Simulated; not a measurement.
Q: Charge is removed step by step from the 3d level of the nickel ion Ni+, starting from [Ar] 3d9. Level of theory: scalar-relativistic Kohn-Sham, r2SCAN, spin-unpolarised, spherical densities, finite nucleus; meta-GGA in the generalised Kohn-Sham scheme; Fermi nuclear charge, rms radius 3.7757 fm (a radial shooting solver on a logarithmic mesh with Libxc functionals). At the starting occupation the eigenvalue is -12.893 eV. Estimate the energy to remove one whole electron from this level, the eigenvalue at the end, and how far E(n) bends from a straight line.

A: Delta-SCF 20.343 eV; final eigenvalue -28.405 eV; the deviation from the straight line is -1.941 eV at 0.5 electron removed, the largest on the grid computed. Slater's transition state (half an electron removed) gives 20.192 eV. Integrating minus the eigenvalue over the occupation (Janak's theorem) gives 20.344 eV. In this scalar-relativistic scheme the density is built from large components alone, so the theorem holds only approximately. The mean slope of the eigenvalue, de/dn, is 15.5 eV per electron. Ionisation energy of Ni+ in the NIST Atomic Spectra Database: 18.169 eV (measured).

Beside tabulated values, note that spin-unpolarised runs miss the spin-polarisation part of the exchange energy of open shells.

Timing: 5 timed runs behind this took 0.1 to 0.12 s of wall time each (median 0.11 s), on one thread (processor not recorded).
